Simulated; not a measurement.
Reactions of CH9GeNSi, SMILES `C[N]([SiH3])[GeH3]`.

Calculated with an electronic-structure code (gas phase, PBE0-D4/def2-TZVP geometries, no zero-point term in ΔE). CBS: MP2 limit from def2 TZ/QZ plus the TZ coupled-cluster correction, frozen cores. For Ge outer-core shells are correlated without core-valence functions, which leaves a few kJ/mol of doubt a bond. Scalar relativity is left out up to krypton. Each species was taken in one conformer, which may not be the lowest.

**Question.** Order these by ΔE at CCSD(T)/CBS, lowest first. (Estimate.)
A. `C[N]([SiH3])[GeH3]` + `CCCO` → `CCCO[SiH3]` + `C[NH][GeH3]`
B. `C[N]([SiH3])[GeH3]` + `BNCC` → `BN([SiH3])CC` + `C[NH][GeH3]`
C. `C[N]([SiH3])[GeH3]` + `C=C[Si](N)(O)Cl` → `C=C[Si](N)(Cl)O[SiH3]` + `C[NH][GeH3]`
D. `C[N]([SiH3])[GeH3]` + `CB(O)[SiH3]` → `CB(O)[SiH2][SiH3]` + `C[NH][GeH3]`
E. `C[N]([SiH3])[GeH3]` + `SC1CO1` → `[SiH3]SC1CO1` + `C[NH][GeH3]`
F. `C[N]([SiH3])[GeH3]` + `C[NH][AlH][F]` → `C[N](C)[AlH][F]` + `[SiH3][NH][GeH3]`

**Answer.** C (-51.8 kJ/mol), A (-32.3 kJ/mol), F (-11.7 kJ/mol), E (-2.6 kJ/mol), B (+21.2 kJ/mol), D (+47.3 kJ/mol).

Largest T1 diagnostic: 0.014, for `CB(O)[SiH2][SiH3]`.

Wall-clock times of runs on species here: PBE0-D4/def2-TZVP vibrational analysis (10 runs), 99 s to 9.5 min each. They ran on 2 to 4 threads of various AMD EPYC, Arm Neoverse and Intel Xeon processors (where recorded). Some shared hosts; development build.
